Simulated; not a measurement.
Reactions of `[CH3][Zn][F]`.

Gas-phase electronic energies from the program, PBE0-D4/def2-TZVP geometries. CBS: MP2 limit from def2 TZ/QZ plus the TZ coupled-cluster correction, frozen cores. This one scheme is used for every species, atoms too. Functionals use def2-TZVPP. Open shells (•) are unrestricted, without spin–orbit coupling. Spin–orbit coupling would lower the free atoms: a little for C, F. Elements past krypton have def2 core potentials. Bonds to Ge, Ta, Zn are less sure, by a few kJ/mol each and by 10 to 20 or more in all where they break to atoms, as the def2 sets lack core-valence functions. Scalar relativity is left out up to krypton. Each species was taken in one conformer, which may not be the lowest. Close contacts that the SMILES don't draw, and that count in the energies: Cl···B 2.12 Å in `BC(Cl)C(=C)F`.

| reaction | PBE0-D4 (eV) | B2PLYP (eV) | CCSD(T)/CBS(def2) (eV) |
| --- | --- | --- | --- |
| `[CH3][Zn][F]` + `[O]=[Ta]([OH])([F])[F]` → `C[O][Ta](=[O])([F])[F]` + `[F][ZnH]` | 0.75 | 0.74 | 0.80 |
| `[CH3][Zn][F]` + `CC(C)(C)O` → `CC(C)(C)[O][Zn][F]` + CH₄ | -0.30 | -0.37 | -0.40 |
| `[CH3][Zn][F]` + `CCB(O)O` → `C[CH2][Zn][F]` + `CB(O)O` | 0.22 | 0.20 | 0.22 |
| `[CH3][Zn][F]` + NH₃ → `[CH3][Zn][NH2]` + H–F | 0.73 | 0.78 | 0.73 |
| `[CH3][Zn][F]` + HCl → `[F][Zn][Cl]` + CH₄ | -1.32 | -1.33 | -1.39 |
| `[CH3][Zn][F]` + `C#CO` → `C#C[O][Zn][CH3]` + H–F | 0.02 | 0.05 | 0.01 |
| `[CH3][Zn][F]` → C• + F• + 3 H• + Zn (atom) | 19.66 | 19.52 | 19.80 |
| `[CH3][Zn][F]` + `[OH][GeH]1[CH2][SiH2]1` → `[F][Zn][GeH]1[CH2][SiH2]1` + CH₃OH | 0.22 | 0.33 | 0.28 |
| `[CH3][Zn][F]` + `BC(Cl)C(=C)F` → `B[CH](Cl)[Zn][F]` + `C=C(C)F` | -0.21 | -0.21 | -0.24 |
| `[CH3][Zn][F]` + `C=CB(Cl)CO` → `O[CH2][Zn][F]` + `C=CB(C)Cl` | 0.19 | 0.20 | 0.22 |

Largest T1 diagnostic: 0.020, for `[O]=[Ta]([OH])([F])[F]`.

Wall-clock times of runs on species here (2 to 16 atoms): PBE0-D4/def2-TZVPP single point (26 runs), 0.15 to 6 s each on 2 to 4 threads, plus one NVIDIA H100 GPU for 2 of the runs; PBE0-D4/def2-TZVP vibrational analysis (21 runs), 1.2 s to 4.9 min each on 2 to 4 threads, plus one NVIDIA H100 GPU for 3 of the runs. They ran on various AMD EPYC, Arm Neoverse and Intel Xeon processors (where recorded). Some hosts and some GPUs were shared, and the program was a development build.
